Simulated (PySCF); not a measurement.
Screening by computed properties: pick the candidate that meets the target.

All species are isolated and taken at one optimised geometry, non-relativistic unless stated; the electronic structure was computed with PySCF and density fitting.

The conformers computed, where there is a choice (atom-mapped SMILES and torsion angles):
- `[CH3:1][Si@@:2]([SiH3:3])([PH2:4])[O:5][SiH2:6][OH:7]`: C1–Si2–O5–Si6 -143°, Si2–O5–Si6–O7 17°, H–P4–Si2–C1 -164°, H–P4–Si2–C1 -71°, H–O7–Si6–O5 50°
- `[CH3:1][c:2]1[p:3][cH:4][cH:5][n:6][c:7]1[C:8]([F:9])([F:10])[F:11]`: N6–C7–C8–F9 0°
- `[CH3:1][N:2]([CH3:3])[SiH2:4][PH:5][SiH2:6][SiH3:7]`: C1–N2–Si4–P5 27°, N2–Si4–P5–Si6 170°, Si4–P5–Si6–Si7 83°
- `[CH3:1][O:2][CH2:3][SiH2:4][SiH2:5][C:6]([CH3:7])=[O:8]`: C1–O2–C3–Si4 -171°, O2–C3–Si4–Si5 39°, C3–Si4–Si5–C6 25°, Si4–Si5–C6–C7 -132°
- `[CH2:1]=[CH:2][P@@H+:3](/[CH:4]=[CH:5]/[CH3:6])[C:7]([F:8])=[C:9]([F:10])[F:11]`: C1–C2–P3–C4 9°, C2–P3–C4–C5 -133°, C2–P3–C7–F8 118°
- `[CH2:1]=[C:2]([CH3:3])/[P:4]=[P:5]\[C:6]([CH3:7])([CH3:8])[CH3:9]`: C1–C2–P4–P5 -86°, P4–P5–C6–C7 73°

(1) Wanted: dipole moment below 1.6 D (PBE0/pcSseg-1) and smallest rotational constant above 0.5 GHz (GFN2-xTB), at GFN2-xTB geometries. Which candidate meets both?
A. `CN(C)[SiH2]P[SiH2][SiH3]`
B. `COC[SiH2][SiH2]C(=O)C`
C. `C[Si@@]([SiH3])(P)O[SiH2]O`
D. `CC1=PC=CN=C1C(F)(F)F`

(2) Wanted: HOMO energy between -10 eV and -6.8 eV (PBE0/pcSseg-1) and HOMO–LUMO gap above 5.6 eV (PBE0/pcSseg-1), at GFN2-xTB geometries. Which candidate meets both?
A. `C[Si@@]([SiH3])(P)O[SiH2]O`
B. `Cc1pccnc1C(F)(F)F`
C. `COC[SiH2][SiH2]C(C)=O`
D. `P(=P/C(C)(C)C)/C(C)=C`
E. `C=C[P@@H+](/C=C/C)C(F)=C(F)F`

## Answers

(1) C. Computed values:
```
                   species  dipole moment  smallest rotational constant
  CN(C)[SiH2]P[SiH2][SiH3]         1.17 D                     0.459 GHz
C[Si@@]([SiH3])(P)O[SiH2]O         1.41 D                     0.704 GHz
     COC[SiH2][SiH2]C(=O)C         1.82 D                     0.861 GHz
      CC1=PC=CN=C1C(F)(F)F         3.02 D                     0.588 GHz
```

(2) A. Computed values:
```
                     species  HOMO energy  HOMO–LUMO gap
C=C[P@@H+](/C=C/C)C(F)=C(F)F    -11.94 eV        6.14 eV
           Cc1pccnc1C(F)(F)F     -7.96 eV        5.50 eV
  C[Si@@]([SiH3])(P)O[SiH2]O     -7.37 eV        7.01 eV
       P(=P/C(C)(C)C)/C(C)=C     -6.87 eV        4.42 eV
       COC[SiH2][SiH2]C(C)=O     -6.64 eV        5.80 eV
```

Time and hardware: 6 timed runs behind this (PBE0/pcSseg-1 NMR shielding; inputs of 16 to 23 atoms) took 41 to 89 s of wall time each (median 75 s), on one thread of Arm Neoverse N1 or Arm Neoverse V1. The hosts were shared with other jobs.
